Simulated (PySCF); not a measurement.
# Rn: excitation energy

Rn [Rn] (1S) → Rn [Xe] 4f14 5d10 6s1 6p6 6d1, s spin flipped, as a difference of total energies. All numbers are calculated (PySCF 2.14, the spin-free X2C one-electron Hamiltonian (Gaussian nucleus), in aug-cc-pwCVTZ-DK3 with one added diffuse shell each of s, d, f type (12s10p9d6f1g, 138 functions)). The calculations carry no spin-orbit coupling.

```csv
method,excitation energy (eV)
UHF,26.310
TPSSh,24.463
r2SCANh,24.825
```

The upper determinant mixes two multiplicities, so it lies between the two terms.

The upper state lies above the first ionisation limit, where it may autoionise and the basis confines it.

The promoted electron is Rydberg-like, and one or two diffuse shells describe it only roughly, which tends to raise the upper state.
